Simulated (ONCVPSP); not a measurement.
## Building the ONCV potential for Mn (PBEsol, scalar-relativistic).

manganese, optimised norm-conserving Vanderbilt (ONCV), made with ONCVPSP 4.0.1 (PBEsol, scalar-relativistic). Core [Ar], reference 3d5 4s2. Waves: 4s: rc 2.80 bohr, ncon 5, nbas 10, qcut 1.9 1/bohr, 2 projectors, debl 1.2 Ha; p scattering state at 0.39 Ha: rc 2.36 bohr, ncon 4, nbas 8, qcut 3.6 1/bohr, 2 projectors, debl 1.8 Ha; 3d: rc 1.45 bohr, ncon 3, nbas 8, qcut 10.9 1/bohr, 2 projectors, debl 1.7 Ha. Local part: polynomial inside 1.40 bohr (lpopt 5, dvloc0 0 Ha). Core correction: none.

In the p channel the program set the typed energies aside and used 0.050, 1.850 Ha.

All-electron outer shells of the reference configuration (PBEsol, scalar-relativistic, ld1.x):

```
shell  level (eV)  outermost node (bohr)  outermost maximum (bohr)
   3p      -54.48                   0.31                      0.75
   3d       -6.79                      –                      0.76
   4s       -5.12                   1.05                      2.51
```

Calculated quality:

```
Cutoffs needed           : 44 Ha and 50 Ha (the cutoffs (Ha) at which the residual kinetic energy of the hardest occupied pseudo-wave falls to 1 and 0.1 mHa per electron)
Ghost test               : no bound ghost flagged; GHOST(+) flagged for s at 17.4 eV
Largest excitation error : -100 meV (all-electron minus pseudo) for 3d4 4s0, out of 4 test configurations
```

Generation and tests took about 2.7 s on one core of a shared server CPU.
